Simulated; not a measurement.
The numbers below are computed, except where a source is named.
Es24+, 75 electrons, occupied as [Xe] 4f14 5d7 (the NIST ground configuration).

Level of theory: scalar-relativistic Kohn-Sham, PBEsol, spin-polarised, spherical densities, finite nucleus; open shells are filled with parallel spins first (spin-orbit coupling, left out, can overturn this in heavy ions); Fermi nuclear charge, rms radius 5.85 fm (estimated from 0.836 A^(1/3) + 0.57 fm) (a radial shooting solver on a logarithmic mesh with Libxc functionals).

Energy parts (hartree):
| part | energy |
|---|---|
| total | -33576.5000 |
| kinetic | 40840.9150 |
| electron-nucleus | -84565.1898 |
| Hartree | 10655.7808 |
| exchange-correlation | -508.0059 |

Orbitals (lengths in bohr, moments of r in powers of bohr; <r^-3> diverges for s and p1/2; r(90%) holds 90 % of the orbital's charge):
orbital  occ.  eigenvalue (hartree)  r(90%)  <r^-3>      <r^2>  <1/r>
1s up       1             -5128.210  0.0228       -  0.0002115  140.8
1s down     1             -5128.209  0.0228       -  0.0002115  140.8
2s up       1             -1004.813  0.0802       -   0.003127  33.24
2s down     1             -1004.778  0.0802       -   0.003127  33.25
2p up       3             -815.9212  0.0799   65300   0.002917  26.56
2p down     3             -815.8900  0.0799   65300   0.002917  26.56
3s up       1             -275.8217   0.194       -    0.02004  12.17
3s down     1             -275.8044   0.194       -    0.02004  12.17
3p up       3             -224.2400   0.207   16330    0.02217  10.31
3p down     3             -224.2215   0.207   16330    0.02217  10.31
3d up       5             -184.4184   0.195    1687    0.01858  9.478
3d down     5             -184.3906   0.195    1687    0.01858  9.478
4s up       1             -88.85683   0.405       -    0.09059  5.350
4s down     1             -88.82423   0.405       -    0.09059  5.349
4p up       3             -71.97959   0.444    4503     0.1077  4.614
4p down     3             -71.94874   0.444    4502     0.1077  4.614
4d up       5             -56.77407   0.468   432.1     0.1159  4.171
4d down     5             -56.73766   0.468   432.2     0.1158  4.171
4f up       7             -41.36765   0.469   100.3     0.1086  3.842
4f down     7             -41.33000   0.468   100.3     0.1084  3.844
5s up       1             -35.92126   0.785       -     0.3508  2.549
5s down     1             -35.78094   0.784       -     0.3498  2.555
5p up       3             -30.17612   0.872    1298     0.4311  2.223
5p down     3             -30.01658   0.872    1303     0.4305  2.226
5d up       5             -24.51429   0.966   117.2     0.5210  1.967
5d down     2             -24.34950   0.967   117.4     0.5214  1.967

The highest occupied level is 5d down at -662.58 eV. For comparison, the ionisation energy in NIST's Atomic Spectra Database is 672 eV (theoretical). In exact Kohn-Sham theory the highest level is minus the ionisation energy, but local and semilocal functionals leave it too shallow, through self-interaction and a potential that decays too fast; potentials with the right tail come closer. The spin density at the nucleus is -105.92 e/bohr^3 (1s -4.46, 2s -30.45, 3s 3.92, 4s 22.58, 5s -97.50).

The run behind this needed 0.26 s on one thread (processor not recorded).
